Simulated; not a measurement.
Computed order of ionisation of hassium. At each step one electron was removed from each of the four highest sub-shells of the ion before, moves of one valence electron (up to charge 6) and the configuration listed by NIST were tried, and the lowest configuration was kept. Level of theory: scalar-relativistic Kohn-Sham, PBE, spin-polarised, spherical densities, finite nucleus; Fermi nuclear charge, rms radius of each element as measured or else 0.836 A^(1/3) + 0.57 fm (a radial shooting solver on a logarithmic mesh with Libxc functionals). Open shells are filled with parallel spins first.

Hs: lowest configuration found [Rn] 5f14 6d6 7s2; NIST configuration same; margin to the next tried (eV) 2.840; IE (eV) 7.953; NIST IE (eV) 7.6; kind semi-emp.
Hs+: lowest configuration found [Rn] 5f14 6d5 7s2; NIST configuration same; margin to the next tried (eV) 1.972; IE (eV) 17.803; NIST IE (eV) 18.2; kind semi-emp.
Hs2+: lowest configuration found [Rn] 5f14 6d5 7s1; NIST configuration same; margin to the next tried (eV) 2.432; IE (eV) 29.217; NIST IE (eV) 29.3; kind semi-emp.
Hs3+: lowest configuration found [Rn] 5f14 6d5; NIST configuration [Rn] 5f14 6d4 7s1 lies 0.575 eV higher; margin to the next tried (eV) 0.575; IE (eV) 39.640; NIST IE (eV) 37.7; kind semi-emp.
Hs4+: lowest configuration found [Rn] 5f14 6d4; NIST configuration same; margin to the next tried (eV) 2.104; IE (eV) 51.577; NIST IE (eV) 51.2; kind semi-emp.
Hs5+: lowest configuration found [Rn] 5f14 6d3; NIST configuration same; margin to the next tried (eV) 3.753; IE (eV) 64.110; NIST IE (eV) 64.0; kind semi-emp.
Hs6+: lowest configuration found [Rn] 5f14 6d2; NIST configuration same; margin to the next tried (eV) 5.494; IE (eV) 77.146; NIST IE (eV) 78.1; kind semi-emp.
Hs7+: lowest configuration found [Rn] 5f14 6d1; NIST configuration same; margin to the next tried (eV) 47.700; IE (eV) 90.608; NIST IE (eV) 91.7; kind semi-emp.
Hs8+: lowest configuration found [Rn] 5f14; NIST configuration same; margin to the next tried (eV) 49.891; IE (eV) 156.69; NIST IE (eV) 160; kind theory
Hs9+: lowest configuration found [Hg] 5f14 6p5; NIST configuration [Rn] 5f13 lies 3.264 eV higher; margin to the next tried (eV) 3.264; IE (eV) 174.20; NIST IE (eV) 174; kind theory
Hs10+: lowest configuration found [Hg] 5f14 6p4; NIST configuration differs (not computed); margin to the next tried (eV) 5.715; IE (eV) 191.94; NIST IE (eV) 206; kind theory
Hs11+: lowest configuration found [Hg] 5f14 6p3; NIST configuration differs (not computed); margin to the next tried (eV) 8.350; IE (eV) 213.67; NIST IE (eV) 227; kind theory
Hs12+: lowest configuration found [Hg] 5f14 6p2; NIST configuration differs (not computed); margin to the next tried (eV) 7.364; IE (eV) 232.26; NIST IE (eV) 258; kind theory
Hs13+: lowest configuration found [Hg] 5f14 6p1; NIST configuration differs (not computed); margin to the next tried (eV) 10.520; IE (eV) 251.03; NIST IE (eV) 285; kind theory

Reference values: NIST Atomic Spectra Database (exp. = measured, semi-emp. = semi-empirical, theory = theoretical value adopted there). Open shells are spherical and high-spin; term and fine-structure splittings are not resolved. Spin-orbit splitting is averaged out at the scalar-relativistic level.

Beside tabulated values, note that scalar-relativistic runs lack spin-orbit coupling.

Time and hardware: 15 timed runs behind this took 0.4 to 5.5 s of wall time each (median 0.46 s), on one thread (processor not recorded).
